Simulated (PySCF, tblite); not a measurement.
Isomers of [C6H11OS]- (charge -1), one GFN2-xTB conformer each. Single-point energies are computed at PBE0/pcSseg-1 (PySCF, gas phase, no added dispersion term), electronic only.

| SMILES | GFN2-xTB relative energy (kJ/mol) |
| --- | --- |
| CCCC(=O)[C@@H](C)[S-] | 65.5 |
| C=CCOC[C@@H](C)[S-] | 198.2 |
| CCCO/C(C)=C/[S-] | 134.9 |
| C=C[C@@](C)([S-])COC | 196.2 |
| C[C@@H]([S-])COC1CC1 | 175.6 |
| C[C@H]([S-])CC1(O)CC1 | 130.0 |
| C[C@@H](O)C[C@@H]1C[C@H]1[S-] | 151.2 |
| CCCO/C(C)=C\[S-] | 144.0 |
| CC(C)CCC(=O)[S-] | 0.0 |

Conformers: `[CH3:1][CH2:2][CH2:3][C:4](=[O:5])[C@@H:6]([CH3:7])[S-:8]` (charge -1) with C1–C2–C3–C4 174°, C2–C3–C4–O5 -49°, C3–C4–C6–C7 161°; `[CH2:1]=[CH:2][CH2:3][O:4][CH2:5][C@@H:6]([CH3:7])[S-:8]` (charge -1) with C1–C2–C3–O4 -144°, C2–C3–O4–C5 -153°, C3–O4–C5–C6 68°, O4–C5–C6–C7 157°; `[CH3:1][CH2:2][CH2:3][O:4]/[C:5]([CH3:6])=[CH:7]/[S-:8]` (charge -1) with C1–C2–C3–O4 180°, C2–C3–O4–C5 180°, C3–O4–C5–C6 180°; `[CH2:1]=[CH:2][C@@:3]([CH3:4])([S-:5])[CH2:6][O:7][CH3:8]` (charge -1) with C1–C2–C3–C4 136°, C2–C3–C6–O7 67°, C3–C6–O7–C8 -179°; `[CH3:1][C@@H:2]([S-:3])[CH2:4][O:5][CH:6]1[CH2:7][CH2:8]1` (charge -1) with C1–C2–C4–O5 65°, C2–C4–O5–C6 68°, C4–O5–C6–C7 -173°; `[CH3:1][C@H:2]([S-:3])[CH2:4][C:5]1([OH:6])[CH2:7][CH2:8]1` (charge -1) with C1–C2–C4–C5 -174°, C2–C4–C5–O6 -66°, C4–C5–O6–H 33°; `[CH3:1][C@@H:2]([OH:3])[CH2:4][C@@H:5]1[CH2:6][C@H:7]1[S-:8]` (charge -1) with C1–C2–O3–H 169°, C1–C2–C4–C5 179°, C2–C4–C5–C6 158°; `[CH3:1][CH2:2][CH2:3][O:4]/[C:5]([CH3:6])=[CH:7]\[S-:8]` (charge -1) with C1–C2–C3–O4 179°, C2–C3–O4–C5 -161°, C3–O4–C5–C6 -144°; `[CH3:1][CH:2]([CH3:3])[CH2:4][CH2:5][C:6](=[O:7])[S-:8]` (charge -1) with C1–C2–C4–C5 -179°, C2–C4–C5–C6 57°, C4–C5–C6–O7 64°.

Problem. What does PBE0/pcSseg-1 give for the same structures?

Solution. 
| SMILES | PBE0/pcSseg-1 E (Eh) | PBE0/pcSseg-1 (kJ/mol) | GFN2-xTB (kJ/mol) | point group |
| --- | --- | --- | --- | --- |
| CC(C)CCC(=O)[S-] | -708.18318 | 0.0 | 0.0 | C1 |
| CCCC(=O)[C@@H](C)[S-] | -708.15912 | 63.2 | 65.5 | C1 |
| C[C@H]([S-])CC1(O)CC1 | -708.13323 | 131.1 | 130.0 | C1 |
| CCCO/C(C)=C/[S-] | -708.12461 | 153.8 | 134.9 | Cs |
| C[C@@H](O)C[C@@H]1C[C@H]1[S-] | -708.12418 | 154.9 | 151.2 | C1 |
| CCCO/C(C)=C\[S-] | -708.12306 | 157.8 | 144.0 | C1 |
| C=C[C@@](C)([S-])COC | -708.10443 | 206.8 | 196.2 | C1 |
| C=CCOC[C@@H](C)[S-] | -708.10038 | 217.4 | 198.2 | C1 |
| C[C@@H]([S-])COC1CC1 | -708.09962 | 219.4 | 175.6 | C1 |

Both levels put the same isomer lowest; measured from each level's own lowest isomer, the values differ by up to 43.8 kJ/mol (C[C@@H]([S-])COC1CC1: 175.6 against 219.4). As drawn, the highest has a three-membered ring, which the lowest lacks. Neighbours under 21 kJ/mol apart (CCCO/C(C)=C/[S-] and C[C@@H](O)C[C@@H]1C[C@H]1[S-]; C[C@@H](O)C[C@@H]1C[C@H]1[S-] and CCCO/C(C)=C\[S-]; C=C[C@@](C)([S-])COC and C=CCOC[C@@H](C)[S-]; C=CCOC[C@@H](C)[S-] and C[C@@H]([S-])COC1CC1) can change places with a better method, another conformer or zero-point energy. CCCO/C(C)=C/[S-] and CCCO/C(C)=C\[S-] are stereoisomers, 4.0 kJ/mol apart in the conformers taken.

Problem. What happens when harmonic zero-point energies from GFN2-xTB frequencies are added?

Solution. 
| SMILES | ZPE (kJ/mol) | electronic (kJ/mol) | with ZPE (kJ/mol) |
| --- | --- | --- | --- |
| CC(C)CCC(=O)[S-] | 416.2 | 0.0 | 0.0 |
| CCCC(=O)[C@@H](C)[S-] | 411.2 | 63.2 | 58.2 |
| C[C@H]([S-])CC1(O)CC1 | 408.3 | 131.1 | 123.3 |
| CCCO/C(C)=C/[S-] | 408.5 | 153.8 | 146.1 |
| C[C@@H](O)C[C@@H]1C[C@H]1[S-] | 412.9 | 154.9 | 151.6 |
| CCCO/C(C)=C\[S-] | 408.0 | 157.8 | 149.7 |
| C=C[C@@](C)([S-])COC | 405.6 | 206.8 | 196.2 |
| C=CCOC[C@@H](C)[S-] | 405.7 | 217.4 | 206.8 |
| C[C@@H]([S-])COC1CC1 | 412.3 | 219.4 | 215.5 |

The zero-point energies span 10.6 kJ/mol. The lowest isomer stays, but the order above it changes.

Wall times with 19 atoms in the input: PBE0/pcSseg-1 NMR shielding in PySCF (9 runs), 32 to 64 s each. They ran on one thread of Intel Xeon Platinum 8259CL or Intel Xeon Platinum 8488C. Each time covers all that its run computed. The hosts were shared with other jobs.
